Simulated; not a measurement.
Species: GeH3S, charge 0, doublet. GeH3S (SMILES [GeH3][S], doublet).
B3LYP-D3(BJ)/def2-TZVP minimum from the program:
```
Ge
H 1 1.5375
H 1 1.5375 2 110.37
H 1 1.5396 2 110.24 3 122.02
S 1 2.2280 2 110.65 4 115.16
```
Charge 0, spin multiplicity 2.

Total energies in def2-TZVPP, 13 correlated electrons, 19 frozen orbitals. Open shells are spin-unrestricted; no spin-orbit coupling. Cores are frozen in correlated methods (noble-gas shells, and filled d and f shells in the p block). No relativity.

```
method    program  energy (Eh)  minus CCSDT(Q) (mEh)
--------  -------  -----------  --------------------
HF        unnamed  -2474.64945                322.26
MP2       unnamed  -2474.91604                 55.67
CCSD      unnamed  -2474.95847                 13.24
CCSD(T)   unnamed  -2474.96980                  1.90
CCSDT(Q)  unnamed  -2474.97171                  0.00
```

Rough core times of the program's runs on a shared machine: CCSD(T) 2 min, CCSDT(Q) 70 min.
